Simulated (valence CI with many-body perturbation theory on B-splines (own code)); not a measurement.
Values are calculated unless marked as measured or tabulated.
# Md LXXXIX: magnetic and hyperfine properties of the levels

Level of theory: valence CI with perturbative core correlation (CI+MBPT): three valence electrons over a frozen Dirac-Fock core [Ne], a basis of 11 s, 11 p, 9 d, 7 f, 5 g, 2 h, 1 i functions for each j, with the one-electron correlation potential Σ1, the two-electron term Σ2, the three-electron term Σ3, Breit, model QED; selected CI, second order for the rest (own B-spline code, finite nucleus).

No measured spectrum was set against this ion. As an estimate, large intervals hold to a few tenths of a per cent, small ones and those within an open d or f shell to about a per cent.

A/g_I is the dipole constant over the nuclear g factor μ/I (μ in nuclear magnetons, uniformly magnetised nucleus), B/Q the quadrupole constant per barn. Both hold the static response of the core; the bare values leave it out. Large factors of s and p1/2 electrons are usually good to 5 to 10 %; those of open d and f shells near neutrality can be off by tens of per cent, and small factors of p3/2, d and f electrons come from cancelling terms and can be off by a factor of two or in sign, in half-filled shells by more. B is blank for J = 1/2, where it vanishes, and for nearly pure S terms. Energies count from the lowest level.

Levels are named by their leading jj configuration (3d3/2^4 stands for four electrons in 3d with j = 3/2), which in mixed levels can hold well under half, so a name can repeat and another be missing. Letters in brackets count levels of one name in rising energy.

```tsv
Level	E (Ry)	g	A/g_I (MHz)	A/g_I bare	B/Q (MHz/b)	B/Q bare
(3s^2 3p1/2) J=1/2	0.00	0.625	1.24e+07	1.23e+07		
(3s 3p1/2^2) J=1/2	21.01	2.002	3.25e+07	3.19e+07		
(3s^2 3p3/2) J=3/2	125.76	1.306	671000	666000	1460000	1450000
(3s 3p1/2 3p3/2) J=3/2 [a]	143.14	1.577	5990000	5900000	1200000	1190000
(3s 3p1/2 3p3/2) J=5/2	145.23	1.307	9350000	9200000	1340000	1330000
(3s 3p1/2 3p3/2) J=3/2 [b]	146.82	0.960	1530000	1520000	485000	483000
(3s 3p1/2 3p3/2) J=1/2	148.56	1.295	-1.39e+07	-1.36e+07		
(3s^2 3d3/2) J=3/2	152.15	0.843	-39400	-21000	435000	436000
(3s 3p1/2 3d3/2) J=3/2 [a]	165.91	0.597	-2250000	-2200000	348000	351000
(3s 3p1/2 3d3/2) J=5/2	168.17	0.989	9190000	9040000	207000	213000
(3p1/2^2 3p3/2) J=3/2	168.29	1.154	2710000	2680000	967000	958000
(3s 3p1/2 3d3/2) J=1/2	171.38	0.413	-1.44e+07	-1.41e+07		
(3s 3p1/2 3d3/2) J=3/2 [b]	172.96	1.252	6620000	6520000	489000	486000
(3s^2 3d5/2) J=5/2	175.59	1.176	182000	189000	283000	285000
(3p1/2^2 3d3/2) J=3/2	191.17	0.769	367000	372000	265000	271000
(3s 3p1/2 3d5/2) J=5/2 [a]	193.38	1.338	2880000	2840000	265000	267000
(3s 3p1/2 3d5/2) J=7/2	195.14	1.213	6520000	6420000	173000	177000
(3s 3p1/2 3d5/2) J=5/2 [b]	196.27	1.021	-44700	-28200	248000	249000
(3s 3p1/2 3d5/2) J=3/2	196.57	1.113	-8650000	-8490000	151000	152000
(3p1/2^2 3d5/2) J=5/2	218.27	1.176	118000	134000	237000	240000
(3s 3p3/2^2) J=5/2	270.09	1.431	7050000	6930000	124000	123000
(3s 3p3/2^2) J=1/2	274.28	1.943	3.26e+07	3.20e+07		
(3s 3p3/2^2) J=3/2	275.06	1.176	-5720000	-5610000	-103000	-102000
(3s 3p3/2 3d3/2) J=5/2 [a]	291.72	1.191	5180000	5110000	99600	98600
(3p1/2 3p3/2^2) J=3/2	292.92	1.407	2130000	2110000	-104000	-104000
(3s 3p3/2 3d3/2) J=1/2 [a]	294.05	2.105	2.07e+07	2.04e+07		
(3s 3p3/2 3d3/2) J=3/2 [a]	294.28	1.231	-444000	-423000	91500	87600
(3s 3p3/2 3d3/2) J=7/2	294.83	1.184	5070000	4990000	1700000	1690000
(3p1/2 3p3/2^2) J=1/2	295.01	0.645	4460000	4400000		
(3s 3p3/2 3d3/2) J=5/2 [b]	295.39	1.115	817000	817000	858000	850000
(3s 3p3/2 3d3/2) J=3/2 [b]	298.36	1.009	1820000	1800000	-701000	-693000
(3s 3p3/2 3d3/2) J=5/2 [c]	299.53	0.998	-212000	-195000	584000	585000
(3s 3p3/2 3d3/2) J=1/2 [b]	300.52	0.614	9410000	9260000		
(3p1/2 3p3/2 3d3/2) J=5/2 [a]	313.60	0.943	3250000	3200000	-98400	-95500
(3p1/2 3p3/2 3d3/2) J=3/2 [a]	314.66	0.861	1790000	1780000	-801000	-792000
(3p1/2 3p3/2 3d3/2) J=1/2 [a]	315.05	0.165	6300000	6190000		
(3p1/2 3p3/2 3d3/2) J=7/2	315.61	0.988	2180000	2160000	1670000	1670000
(3s 3p3/2 3d5/2) J=9/2	316.91	1.306	3910000	3860000	1750000	1740000
(3s 3d3/2^2) J=3/2	317.54	0.824	-3630000	-3550000	77600	75600
(3p1/2 3p3/2 3d3/2) J=5/2 [b]	317.93	1.079	916000	913000	1040000	1040000
```

The run behind this took 82 s of wall time on one thread of Arm Neoverse V2. The host was shared, so the time is rough.
